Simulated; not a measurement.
Values are calculated unless marked as measured or tabulated.
Species: Pb3+. Configuration: [Kr] 4d10 4f14 5s2 5p5.5 5d10 6s1 6d0.5 (fractional occupations, a model configuration). Code: a radial shooting solver on a logarithmic mesh with Libxc functionals. Model: scalar-relativistic Kohn-Sham, LDA (Slater exchange, Perdew-Wang correlation), spin-unpolarised, spherical densities, finite nucleus; Fermi nuclear charge, rms radius 5.5012 fm.

Normalised radial functions P(r) = r R(r), r in bohr:

```
   r/bohr * 5s, o 6p, + 7s (the largest magnitude, 1.31, reaches the edge; | marks zero, & curves that meet)
 0.002551                             o+  *
 0.003513                             o+  *
   0.0048                             o+   *
  0.00661                             o+   *
  0.00903                             |&  *
  0.01244                             |& *
  0.01713                             +*o
   0.0234                           * + o
  0.03222                       *    +| o
  0.04402                      *     +| o
  0.06062                        *   +|o
  0.08348                            o|+ *
    0.114                          o  | +       *
    0.157                          o  | +     *
   0.2146                         *  +|o
   0.2955              *           +  |    o
   0.4069                      *     +|  o
   0.5559                         o   |  +           *
   0.7655                     o       |   +                      *
    1.046                          o +|                    *
     1.44                      +      |      o*
    1.968                        +    | *            o
     2.71                             *   +         o
    3.731                             *       o   +
    5.098                             * o       +
     7.02                             &   +
    9.591                             &+
    13.21                             &
```

5s: eigenvalue -178.53 eV, 4 radial nodes at r = 0.0187, 0.0755, 0.196, 0.451 bohr, <r> = 0.850 bohr, 90 % of the charge inside 1.21 bohr. 6p (empty): eigenvalue -28.456 eV, 4 radial nodes at r = 0.0692, 0.199, 0.471, 1.16 bohr, <r> = 2.50 bohr, 90 % of the charge inside 3.60 bohr. 7s (empty): eigenvalue -16.491 eV, 6 radial nodes at r = 0.0187, 0.0753, 0.194, 0.434, 0.976, 2.38 bohr, <r> = 4.28 bohr, 90 % of the charge inside 5.98 bohr.

Time and hardware: the run behind this needed 0.22 s (wall time) on one thread (processor not recorded).
